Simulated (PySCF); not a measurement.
The PySCF input:
```python
from pyscf import gto, scf

mol = gto.M(
    atom='''
C     1.200912   -0.354090   -0.260352
N     0.155141    0.394165    0.264962
C    -1.196764   -0.024490   -0.005583
H     1.056730   -0.730615   -1.256111
H     2.188297   -0.053528    0.034763
H     0.606047    1.235284    3.147857
H    -1.482562   -0.937816    0.533842
H    -1.296212   -0.215077   -1.073546
H    -1.882568    0.774819    0.275993
''',
    basis='sto-3g',
    charge=0,
    spin=1,
    verbose=5,
)

mf = scf.UHF(mol)
mf.kernel()
mo_i, mo_e, stable_i, stable_e = mf.stability(internal=True, external=True, return_status=True, nroots=6, tol=1e-6)
print('internally stable:', stable_i, ' externally stable:', stable_e)
if not stable_i:
    umf = mf.copy()
    umf.scf_summary = {}
    umf.kernel(umf.make_rdm1(mo_i, mf.mo_occ))
```

One N-H bond is stretched to three times its length. All questions are about the first SCF solution (`mf.kernel()`), before the stability analysis.

Task: What is the computed total energy (HF/STO-3G run with PySCF)?

Result: -131.8302 Eh

Task: Predict the Mulliken (on the basis functions themselves) charges in atom order from HF/STO-3G.

Result: C1 -0.05, N2 -0.20, C3 -0.11, H4 0.06, H5 0.07, H6 0.00, H7 0.08, H8 0.06, H9 0.08

Task: What <S^2> does HF/STO-3G give?

Result: 0.750

Task: Predict the dipole moment from HF/STO-3G.

Result: 1.53 D

Task: What is the computed nuclear repulsion energy (HF/STO-3G)?

Result: 73.7761 Eh

Task: Predict the HOMO energy from HF/STO-3G.

Result: -8.20 eV

This first solution isn't the lowest: the stability analysis found it internally unstable, and following the instability led to a UHF state at -131.8625 Eh with <S^2> = 1.419.
